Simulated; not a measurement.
Computed with an electronic-structure code on PBE0-D4/def2-TZVP structures; ΔE is electronic, products minus reactants. CCSD(T)/CBS adds triple-zeta CCSD(T) − MP2 to the extrapolated MP2 energy (def2 sets, frozen cores). Functionals use def2-TZVPP. B3LYP here is the variant with VWN-RPA as its local correlation; programs differ in this. Each species was taken in one conformer, which may not be the lowest.

Reaction (isomerisation): `O[SiH2]C[SiH2]Cl` → `O[SiH]([SiH3])CCl`

| level | ΔE (kJ/mol) | difference from CCSD(T)/CBS |
| --- | --- | --- |
| PBE0-D4 | 171.3 | -10.8 |
| ωB97X-V | 177.3 | -4.8 |
| PBE | 160.9 | -21.2 |
| r2SCAN | 179.1 | -3.0 |
| B3LYP | 173.9 | -8.2 |
| MP2/def2-TZVPP | 193.8 | 11.7 |
| CCSD(T)/def2-TZVPP | 180.1 | -2.0 |
| HF/def2-QZVPP | 193.2 | 11.1 |
| MP2/def2-QZVPP | 195.3 | 13.2 |
| MP2/CBS(def2) | 195.8 | 13.7 |
| CCSD(T)/CBS | 182.1 | 0 |

Largest T1 diagnostic among the species: 0.011.

From PBE to PBE0 (25 % exact exchange), in def2-TZVPP and without D4, ΔE moves by +10.4 kJ/mol.

CCSD(T)/CBS has its own doubt, a few kJ/mol and more with outer-core shells, so smaller differences from it don't rank the levels.

Wall-clock times of runs on species here (12 atoms): PBE0-D4/def2-TZVPP single point (2 runs), 4.5 to 5.5 s each; CCSD(T)/def2-TZVPP single point (2 runs), 4.1 to 4.3 min each. They ran on 4 threads of Arm Neoverse V1 or Arm Neoverse V2. The hosts were shared with other jobs. The program was a development build.
